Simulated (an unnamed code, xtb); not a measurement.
One start relaxed at several levels (xtb for GFN2-xTB, else the unnamed code in def2-TZVP; correlated levels with the program's default frozen cores; the unnamed code runs unrestricted): SiH2F, start shape: trigonal planar.

```xyz
4

Si    -0.0571     0.0348    -0.0075
H     -0.1348     1.1170    -1.0008
H     -1.2281    -0.2868     0.8229
F      1.4200    -0.8650     0.1854
```
Charge 0, spin multiplicity 2.

The start has about C2v symmetry, which a relaxation tends to keep; saddle points are then followed down their imaginary modes, and whether a run stops on one can hang on numerical noise. Bonds are judged by distance (1.2 times the sum of covalent radii, 1.32 for bridging hydrogen, 1.5 where pieces are held stiffly; atoms across a flat four-ring of two O, N, S or halogen bridges, and doubly bridged s-block atoms, are not joined).

The multiplicity alone is fixed; the levels may sit in different spatial states.

| level | first stationary point | lowering from it (kcal/mol) | final structure | point group | F–Si bonds (Å) | Si–H bonds (Å) | lowest mode (cm⁻¹) | rough cost (core-s, shared machine) |
|---|---|---|---|---|---|---|---|---|
| GFN2-xTB | first-order saddle, 770i cm⁻¹ | 6.0 | same bonds, pyramidal, angles summing to 330° | Cs | 1.621 | 1.448 | 558 | - |
| HF | first-order saddle, 1419i cm⁻¹ | 18.9 | same bonds, pyramidal, angles summing to 328° | Cs | 1.580 | 1.475 | 768 | 20 |
| MP2 | first-order saddle, 1192i cm⁻¹ | 15.6 | same bonds, pyramidal, angles summing to 328° | Cs | 1.607 | 1.479 | 724 | 80 |
| CCSD(T) | ? | ? | same bonds, pyramidal, angles summing to 328° | Cs | ? | ? | ? | 1000 |

Question: Estimate the withheld CCSD(T) entries.

Answer: 
- CCSD(T), first stationary point: first-order saddle, 1120i cm⁻¹
- CCSD(T), lowering from it (kcal/mol): 14.5
- CCSD(T), F–Si bonds (Å): 1.605
- CCSD(T), Si–H bonds (Å): 1.484
- CCSD(T), lowest mode (cm⁻¹): 716

GFN2-xTB: This xTB method has no spin polarisation; the multiplicity only sets the occupations.
HF: At the end point <S²> = 0.75.
MP2, CCSD(T): At the end point <S²> of the reference = 0.75.
